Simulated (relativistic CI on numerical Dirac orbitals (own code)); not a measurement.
**Radial parameters of Mt⁴⁸⁺**

Computed by Dirac-Coulomb-Breit CI, KLI orbitals optimised for each configuration, a model potential for QED, unscaled Slater integrals (own radial code, finite nucleus).

Slater integrals F^k, G^k are unscaled and averaged over j, outside the closed core [Kr]; ζ comes from projecting the Hamiltonian with its Breit term on Σ l·s of the shell.

- 4d¹⁰4f¹⁴5p: ζ(5p) = 1.249e+06 cm⁻¹; <r>(5p) = 0.4783, <r^2>(5p) = 0.2572 (bohr units).
- 4d¹⁰4f¹⁴5d: ζ(5d) = 130390 cm⁻¹; <r>(5d) = 0.5101, <r^2>(5d) = 0.2935 (bohr units).
- 4d¹⁰4f¹³5s²: ζ(4f) = 73930 cm⁻¹; <r>(4f) = 0.2515, <r^2>(4f) = 0.07224 (bohr units).

Averages of the first 10 configurations, taken without configuration mixing, which lowers the lowest level and can move excited configurations by several eV; other configurations of the list can lie among them:

| Configuration | Parity | States | Average energy above the lowest level (eV) |
| --- | --- | --- | --- |
| 4d¹⁰4f¹⁴5s | even | 2 | 0.2 |
| 4d¹⁰4f¹⁴5p | odd | 6 | 262.0 |
| 4d¹⁰4f¹⁴5d | even | 10 | 524.7 |
| 4d¹⁰4f¹³5s² | odd | 14 | 379.0 |
| 4d¹⁰4f¹⁴5f | odd | 14 | 742.8 |
| 4d¹⁰4f¹²5s5p² | even | 2730 | 1290.2 |
| 4d¹⁰4f¹⁴5g | even | 18 | 933.2 |
| 4d¹⁰4f¹³5s5p | even | 168 | 636.5 |
| 4d¹⁰4f¹³5p² | odd | 210 | 903.5 |
| 4d¹⁰4f¹²5s²5p | odd | 546 | 1027.5 |

Run time: the calculation behind this took 1.2 s on one thread (processor not recorded).
